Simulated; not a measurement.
Reactions of GeH$_{7}$NSi, SMILES `[SiH3][NH][GeH3]`.

Computed with an electronic-structure code on PBE0-D4/def2-TZVP structures; ΔE is electronic, products minus reactants. CCSD(T)/CBS is the MP2 limit (def2-TZVPP, def2-QZVPP) plus CCSD(T) − MP2 in def2-TZVPP, frozen cores. This one scheme is used for every species. Open shells (•) are unrestricted, without spin–orbit coupling. For Ge outer-core shells are correlated without core-valence functions, which leaves a few kJ/mol of doubt a bond. Scalar relativity is left out up to krypton. Each species was taken in one conformer, which may not be the lowest.

Problem. Order these by ΔE at CCSD(T)/CBS, lowest first. (Best estimate.)
A. `[SiH3][NH][GeH3]` + `C=CN(C)[SiH2]Cl` → `C=C[N]([GeH3])[SiH2]Cl` + `CN[SiH3]`
B. `[SiH3][NH][GeH3]` + `[OH][Al]([O][SiH3])[O][SiH3]` → `[SiH3][O][Al]([O][SiH3])[O][SiH3]` + `[NH2][GeH3]`
C. `[SiH3][NH][GeH3]` + `S=C=CCl` → `Cl[SiH2][NH][GeH3]` + `C=C=S`
D. `[SiH3][NH][GeH3]` + `NBS` → `NB[S][GeH3]` + `N[SiH3]`
E. `[SiH3][NH][GeH3]` → `[NH][GeH3]`• + `[SiH3]`•
F. `[SiH3][NH][GeH3]` → `[NH2][GeH3]` + `[SiH2]`
G. `[SiH3][NH][GeH3]` → `N[SiH2][GeH3]`
H. `[SiH3][NH][GeH3]` + `OBCO` → `OCBO[SiH3]` + `[NH2][GeH3]`

Solution. C (-2.09 eV), B (-0.54 eV), D (-0.37 eV), H (-0.20 eV), G (-0.05 eV), A (+0.17 eV), F (+3.02 eV), E (+4.85 eV).

Largest T1 diagnostic: 0.017, for `C=C=S`.

Wall-clock times of runs on species here: PBE0-D4/def2-TZVP vibrational analysis (17 runs), 0.9 s to 2.8 min each. They ran on 2 to 8 threads of various AMD EPYC, Arm Neoverse and Intel Xeon processors (where recorded), plus one NVIDIA H100 GPU for 2 of the runs. Some shared hosts and GPUs; development build.
